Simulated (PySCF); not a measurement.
PySCF 2.14.0 with density-fitted response routines calculation with PBE0/pcSseg-1 with gauge-including orbitals and structure optimised with PBE0-D3(BJ)/def2-SVP; equivalent nuclei averaged, no solvent, non-relativistic, a single conformation.

References, each an isolated molecule treated in the same way: ¹H (σref 31.27), ¹³C (σref 184.41) vs TMS. Carbons bonded to boron are broad in practice. Shifts are as computed. Against solution values, carbons near 30 ppm lie about +2 ppm off and those near 130 ppm about +5 ppm. Of 1313 compounds with measured shifts, 239 miss one by over three times the rms of a fit or turn the order of signals round; such compounds aren't used in these exercises. OH and NH positions are gas-phase values without hydrogen bonding to other molecules.

(1) Order these molecules by the shift of their most shielded carbon, lowest δ first.
A. B1OC[C@@H](C2CC2)O1
B. CC(=O)/P=P\C(F)(F)F
C. C=CC/C=C/B(O)O
D. CCC1=CC=[O+][BH2-]O1
E. OB(O)[C@@H]1C[C@@H]2C[C@@H]21
F. C1COB(C2CC2)O1

(2) Order these molecules by the shift of their most deshielded carbon, lowest δ first.
A. CC(=O)/P=P\C(F)(F)F
B. C1COB(C2CC2)O1
C. CCC1=CC=[O+][BH2-]O1
D. OB(O)[C@@H]1C[C@@H]2C[C@@H]21
E. C[C@@H]1C/C1=C\B(O)O
F. B1OC[C@@H](C2CC2)O1

(3) How many ¹³C and ¹H signals does each give (equivalence by symmetry and fast rotation, but not about amide C–N or C=N bonds)? `B1OC[C@@H](C2CC2)O1`, `C[C@@H]1C/C1=C\B(O)O`, `C1COB(C2CC2)O1`, `OB(O)[C@@H]1C[C@@H]2C[C@@H]21`, `C=CC/C=C/B(O)O`, `CCC1=CC=[O+][BH2-]O1`, `CC(=O)/P=P\C(F)(F)F`, `OB(O)[C@@]12CC[C@@H]1C2`

## Answers

(1) F (-6.6 ppm, three-membered-ring carbon), A (3.4 ppm, three-membered-ring carbon), D (7.8 ppm, methyl carbon), E (13.2 ppm, three-membered-ring carbon), B (36.5 ppm, methyl carbon α to a carbonyl), C (48.2 ppm, allylic sp3 CH2).

(2) D (25.4 ppm, sp3 CH2 in a ring), B (68.1 ppm, sp3 CH2 bonded to O), F (85.1 ppm, sp3 CH bonded to O), E (157.7 ppm, fully substituted alkene carbon), C (201.0 ppm, alkene carbon bearing oxygen), A (222.4 ppm, carbonyl carbon).

(3) B1OC[C@@H](C2CC2)O1: 5 C, 9 H; C[C@@H]1C/C1=C\B(O)O: 5 C, 6 H; C1COB(C2CC2)O1: 3 C, 4 H; OB(O)[C@@H]1C[C@@H]2C[C@@H]21: 5 C, 8 H; C=CC/C=C/B(O)O: 5 C, 7 H; CCC1=CC=[O+][BH2-]O1: 5 C, 5 H; CC(=O)/P=P\C(F)(F)F: 3 C, 1 H; OB(O)[C@@]12CC[C@@H]1C2: 5 C, 8 H.

Cost: 8 timed runs behind this (PBE0/pcSseg-1 NMR shielding; inputs of 12 to 17 atoms) took 21 to 56 s of wall time each (median 30 s), on one thread of various Arm Neoverse processors. The hosts were shared with other jobs, which can slow a run.
